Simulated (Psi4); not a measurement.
trifluoromethane (CHF₃), singlet, geometry from GFN2-xTB. Base run: Psi4 with MP2/3-21G.

The Psi4 input:
```
memory 2 GB

molecule mol {
0 1
  C     0.001846    0.001479    0.337026
  H     0.007891    0.006322    1.440843
  F     0.027274    1.242683   -0.133867
  F     1.061987   -0.646440   -0.131245
  F    -1.091368   -0.597932   -0.119665
}

set basis 3-21g
set reference rhf

energy('mp2')
print_variables()
```

Variants of this job, named by their change:

```
change                          ΔE vs base (mEh)  MP2 correlation (Eh)  basis functions
------------------------------  ----------------  --------------------  ---------------
base                                       0.000              -0.44400               38
method = fno-ccsd(t)                     -14.603              -0.44399               38
freeze_core = on                           7.278              -0.43672               38
method = lccd                             -3.658              -0.44399               38
scf_type = pk; mp2_type = conv            -0.140              -0.44399               38
puream = on                                0.148              -0.44399               38
method = mp2.5                             3.161              -0.44400               38
puream = off                              -0.034              -0.44403               38
method = scs-mp2                          11.410              -0.44399               38
method = ccsd                             -6.917              -0.44399               38
```
